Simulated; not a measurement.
Reactions of CH₇BSSi, SMILES `B[SiH2]CS`.

Calculated with an electronic-structure code (gas phase, PBE0-D4/def2-TZVP geometries, no zero-point term in ΔE). CCSD(T)/CBS adds triple-zeta CCSD(T) − MP2 to the extrapolated MP2 energy (def2 sets, frozen cores). This one scheme is used for every species. Functionals use def2-TZVPP. For Ga outer-core shells are correlated without core-valence functions, which leaves a few kJ/mol of doubt a bond. Scalar relativity is left out up to krypton. Each species was taken in one conformer, which may not be the lowest. Close contacts that the SMILES don't draw, and that count in the energies: Ga···S 2.62 Å in `S[CH2][GaH2]`; Cl···B 2.10 Å in `B[SiH2][SiH2][SiH2]Cl`.

| reaction | r2SCAN-D4 (kcal/mol) | CCSD/CBS(def2) (kcal/mol) | ωB97X-V (kcal/mol) | CCSD(T)/CBS(def2) (kcal/mol) |
| --- | --- | --- | --- | --- |
| `B[SiH2]CS` + `N#C[SiH3]` → `B[SiH2]C#N` + `[SiH3]CS` | -1.8 | -1.7 | -1.7 | -1.7 |
| `B[SiH2]CS` + `CB(N)N` → `BNB(C)N` + `[SiH3]CS` | -38.1 | -37.6 | -37.5 | -38.1 |
| `B[SiH2]CS` + `CCO` → `B[SiH2]OCC` + CH₃SH | -22.4 | -22.6 | -22.5 | -22.1 |
| `B[SiH2]CS` + `OBF` → `B[SiH2]OBF` + CH₃SH | -21.6 | -22.5 | -22.0 | -21.6 |
| `B[SiH2]CS` + `C[SiH](N)[GaH2]` → `B[SiH2][SiH](C)N` + `S[CH2][GaH2]` | -5.6 | -1.4 | -1.1 | -3.0 |
| `B[SiH2]CS` + `[SiH3][SiH2]Cl` → `B[SiH]([SiH3])Cl` + `[SiH3]CS` | -3.4 | -2.4 | -2.5 | -2.7 |
| `B[SiH2]CS` + CH₃OH → `B[SiH2]COC` + H₂S | 7.5 | 8.5 | 7.0 | 8.6 |
| `B[SiH2]CS` + `[SiH3][SiH2]Cl` → `B[SiH2][SiH2][SiH2]Cl` + CH₃SH | -13.5 | -7.6 | -9.7 | -10.2 |
| `B[SiH2]CS` + `F[SiH]1CC1` → `B[C@@H]1C[Si@@H]1F` + `[SiH3]CS` | -20.0 | -18.2 | -18.1 | -19.2 |
| `B[SiH2]CS` + `[CH3][AlH][OH]` → `B[O][AlH][CH3]` + `[SiH3]CS` | -40.6 | -40.2 | -40.2 | -40.1 |

Largest T1 diagnostic: 0.014, for `B[SiH2][SiH](C)N`.

Wall-clock times of runs on species here (3 to 15 atoms): PBE0-D4/def2-TZVPP single point (24 runs), 0.25 to 6.5 s each; wB97X-V/def2-TZVPP single point (24 runs), 0.45 to 15 s each; PBE0-D4/def2-TZVP relaxation (24 runs), 0.6 s to 1.7 min each; PBE0-D4/def2-TZVP vibrational analysis (21 runs), 2.9 s to 4.8 min each. They ran on 2 to 4 threads of various AMD EPYC, Arm Neoverse and Intel Xeon processors (where recorded). Some hosts were shared with other jobs. The program was a development build.
